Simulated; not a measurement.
Task: Excited configurations of Ra LXXXV: one electron is placed in a higher orbital outside [He] 2s1. The ground configuration is [He] 2s2. All-electron calculation, Dirac Kohn-Sham, BLYP, spin-unpolarised, spherical densities, finite nucleus; open shells fill j = l - 1/2 first; Fermi nuclear charge, rms radius 5.7211 fm. Program: a radial shooting solver on a logarithmic mesh with Libxc functionals. Excitation = E - E(ground); binding = E(ion) - E, where the ion is the core of charge +85; n* = 85/sqrt(2 binding) in atomic units. These energies are relativistic, and a one-electron ion of charge +85 with no core already has n* below n in this formula (Dirac formula, point nucleus: 4d3/2 3.938, 5d3/2 4.931, 5f5/2 4.964, 6s1/2 5.809, 7p1/2 6.806). The quantum defect is therefore taken as that value minus n*, so that it holds no relativistic shift of the bare ion.

outer orbital  excitation (eV)  binding (eV)     n*  quantum defect  eigenvalue (eV)  <r> (bohr)
4d3/2                    22806        6358.2  3.932           0.006          -6317.0      0.2361
5f5/2                    25175        3989.2  4.964           0.000          -3964.4      0.3627
6s1/2                    26227        2937.8  5.785           0.025          -2926.6      0.5882
7p1/2                    27036        2128.6  6.796           0.010          -2121.8      0.8006

Estimate the row for 5d3/2.

Result: excitation (eV) 25111; binding (eV) 4053.0; n* 4.925; quantum defect 0.006; eigenvalue (eV) -4031.6; <r> (bohr) 0.3910. The Delta-SCF ionisation energy is 29164 eV (NIST Atomic Spectra Database: 29050 eV, theoretical). Self-interaction in the functional shifts the binding energies and quantum defects, so they are the method's values and not measured ones. Spin polarisation and multiplet splitting are left out, so open shells lie too high by an amount that depends on their filling.

Beside tabulated values, note that spin-unpolarised runs miss the spin-polarisation part of the exchange energy of open shells.

Timing: 7 timed runs behind this took 0.02 to 0.08 s of wall time each (median 0.03 s), on one thread (processor not recorded).
